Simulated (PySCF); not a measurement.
CH4BCl3O, singlet, geometry from GFN2-xTB. Base run: M062X/6-31G in PySCF.

PySCF was given this input:
```python
from pyscf import gto, scf, dft, solvent

mol = gto.M(
    atom='''
B     0.09412749   -0.11058458    0.20944811
Cl   -0.20603930    1.57745301    0.83275857
Cl    1.68616030   -0.80274817    0.72265436
Cl   -1.31336422   -1.21535812    0.32849034
C    -0.71094612    0.71006369   -2.17658330
O     0.34024826    0.08285766   -1.42654559
H    -0.90307492    1.71967135   -1.81197478
H    -1.60065792    0.09884010   -2.03650244
H    -0.42683326    0.72193973   -3.22723329
H     1.16875368    0.58033379   -1.52602104
''',
    basis='6-31g',
    verbose=3,
)

mf = dft.RKS(mol)
mf.xc = 'm062x'
mf.kernel()
```

The base run was repeated with changes; each row names its change, and settings that it needs were set with it.

```csv
change,ΔE vs base (kJ/mol),dipole (D),HOMO-LUMO gap (eV)
base,0.00,6.42,10.75
model = IEF-PCM; solvent = methanol; lebedev_order = 41,-54.4,7.54,12.10
model = IEF-PCM; solvent = methanol; lebedev_order = 11,___,___,___
model = COSMO; solvent = methanol,-54.0,7.54,12.10
model = IEF-PCM; solvent = methanol; r_probe = 0.5,___,___,___
model = IEF-PCM; solvent = water,-55.8,7.58,12.13
model = IEF-PCM; solvent = methanol; vdw_scale = 1.4,-36.6,7.28,11.78
model = IEF-PCM; solvent = methanol,-54.2,7.54,12.10
model = IEF-PCM; solvent = tetrahydrofuran,-45.6,7.37,11.93
model = IEF-PCM; solvent = methanol; vdw_scale = 1.0,-86.0,7.83,12.38
model = IEF-PCM; solvent = methanol; vdw_scale = 1.1,-67.5,7.69,12.25
model = C-PCM; solvent = methanol,___,___,___
```

Question: Some entries are withheld; supply them.

Answer: 
- model = IEF-PCM; solvent = methanol; lebedev_order = 11, ΔE vs base (kJ/mol): -52.4
- model = IEF-PCM; solvent = methanol; lebedev_order = 11, dipole (D): 7.52
- model = IEF-PCM; solvent = methanol; lebedev_order = 11, HOMO-LUMO gap (eV): 12.06
- model = IEF-PCM; solvent = methanol; r_probe = 0.5, ΔE vs base (kJ/mol): -28.1
- model = IEF-PCM; solvent = methanol; r_probe = 0.5, dipole (D): 7.15
- model = IEF-PCM; solvent = methanol; r_probe = 0.5, HOMO-LUMO gap (eV): 11.57
- model = C-PCM; solvent = methanol, ΔE vs base (kJ/mol): -55.0
- model = C-PCM; solvent = methanol, dipole (D): 7.56
- model = C-PCM; solvent = methanol, HOMO-LUMO gap (eV): 12.11

The base is the gas phase, so ΔE is the electrostatic part of solvation at a fixed geometry, without cavity and dispersion terms.
